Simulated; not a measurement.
The strontium ion Sr4+, configuration [Ar] 3d10 4s2 4p4 (the NIST ground configuration).

All-electron calculation, Dirac Kohn-Sham, PW91, spin-unpolarised, spherical densities, point nucleus; open shells are shared between the two j in proportion to 2j + 1. Program: a radial shooting solver on a logarithmic mesh with Libxc functionals.

Energy parts (hartree):
part                       energy
total                 -3176.08065
kinetic                3271.82021
electron-nucleus      -7605.36245
Hartree                1261.74804
exchange-correlation   -104.28646

Orbitals (lengths in bohr, moments of r in powers of bohr; r(90%) holds 90 % of the orbital's charge):
| orbital | occ. | eigenvalue (hartree) | r(90%) | small-component weight |
|---|---|---|---|---|
| 1s1/2 | 2 | -587.3545 | 0.0701 | 1.91e-02 |
| 2s1/2 | 2 | -81.05765 | 0.267 | 3.84e-03 |
| 2p1/2 | 2 | -73.94020 | 0.241 | 3.83e-03 |
| 2p3/2 | 4 | -71.42418 | 0.247 | 3.73e-03 |
| 3s1/2 | 2 | -14.01581 | 0.729 | 9.69e-04 |
| 3p1/2 | 2 | -11.42938 | 0.746 | 9.17e-04 |
| 3p3/2 | 4 | -11.04276 | 0.761 | 8.89e-04 |
| 3d3/2 | 4 | -6.49969 | 0.801 | 7.74e-04 |
| 3d5/2 | 6 | -6.43203 | 0.806 | 7.66e-04 |
| 4s1/2 | 2 | -3.09509 | 1.88 | 2.03e-04 |
| 4p1/2 | 1.33333 | -2.41281 | 2.09 | 1.70e-04 |
| 4p3/2 | 2.66667 | -2.36117 | 2.13 | 1.65e-04 |
| 4d3/2 | 0 | -1.36846 | 2.84 | 1.02e-04 |
| 4d5/2 | 0 | -1.36265 | 2.85 | 1.01e-04 |
| 5s1/2 | 0 | -1.15421 | 4.01 | 6.02e-05 |

The highest occupied level is 4p3/2 at -64.251 eV. The density falls to 0.001 e/bohr^3 at r = 3.00 bohr.

Run on one thread of a shared host, so times are rough (Arm Neoverse V2): 0.12 s of CPU time, 0.12 s wall, 15 iterations on 2476 mesh points.
